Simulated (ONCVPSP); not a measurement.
# Reading a pseudo-wave (Am)

Columns: radius, all-electron u(r) and pseudo u(r) of the 6s shell (level -60.39 eV) of americium in the configuration [Xe] 4f14 5d10 5f6 6s2 6p6 6d1 7s1; PBE, scalar-relativistic, ONCV scheme, ONCVPSP 4.0.1.

```
r (bohr)  all-electron  pseudo
   0.168        0.1088  0.1109
   0.335        0.0227  0.2397
   0.503       -0.5786  0.3953
   0.670       -0.2270  0.5669
   0.838        0.3953  0.7332
   1.005        0.8315  0.8631
   1.172        1.0179  0.9339
   1.340        1.0232  0.9353
   1.508        0.9269  0.8731
   1.675        0.7894  0.7670
   1.842        0.6455  0.6397
   2.010        0.5123  0.5117
   2.178        0.3982  0.3981
   2.345        0.3054  0.3053
   2.512        0.2315  0.2314
   2.680        0.1736  0.1736
   2.848        0.1293  0.1293
   3.015        0.0959  0.0959
   3.182        0.0708  0.0708
   3.350        0.0520  0.0520
   3.518        0.0381  0.0380
   3.685        0.0278  0.0278
   3.852        0.0203  0.0203
   4.020        0.0147  0.0147
   4.188        0.0107  0.0107
   4.355        0.0077  0.0077
```

Question: How many radial nodes do the two functions have?

Answer: The all-electron 6s function has n − l − 1 = 5 (the table is too coarse to show those close to the nucleus); the pseudo-wave has 0, since the states of the same l below it are removed with the core.

Question: At about which radius was the pseudo-wave matched?

Answer: 2.20 bohr, where the columns begin to agree (steps of 0.17 bohr).

Question: Is the pseudo-wave norm-conserving?

Answer: Yes: the ONCV scheme keeps the norm inside the radius equal to the all-electron one, which fixes the energy derivative of the logarithmic derivative at the level.

Timing: the ONCVPSP run behind this took 5.5 s of wall time on one thread (processor not recorded).
